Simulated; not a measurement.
Basis-set extrapolation for `N=CC(F)[SiH3]` (PBE0-D4/def2-TZVP geometry, frozen core, the Gaussian-basis code of the program). Multiplicity 1, RHF reference.

|  | def2-TZVPP | def2-QZVPP |
| --- | --- | --- |
| HF | -522.117700 | -522.137101 |
| MP2 correlation | -0.902419 | -0.971301 |
| CCSD(T) correlation | -0.981000 | not run |

Energies in hartree. Use E(X) = E(∞) + A·exp(−7.88·√X) for Hartree–Fock and E(X) = E(∞) + B·X^(−2.97) for correlation, with X = 3 and 4, and add CCSD(T) minus MP2 of the smaller set to the MP2 limit.

Q: What is the CCSD(T) energy at the basis-set limit?

A: HF limit: -522.137101 + (-0.019401) × 0.13774 = -522.13977. MP2 limit: -0.971301 + (-0.068882) × 0.74074 = -1.02232. Higher-order term: -0.981000 − (-0.902419) = -0.07858. Total: -523.24067 hartree, 372.7 kJ/mol below CCSD(T)/def2-TZVPP.

Wall times of runs on this molecule (11 atoms): PBE0-D4/def2-TZVPP single point, 2.3 s; PBE0-D4/def2-TZVP vibrational analysis, 2.4 min. They ran on 4 threads of Arm Neoverse V2. The hosts were shared with other jobs. The program was a development build.
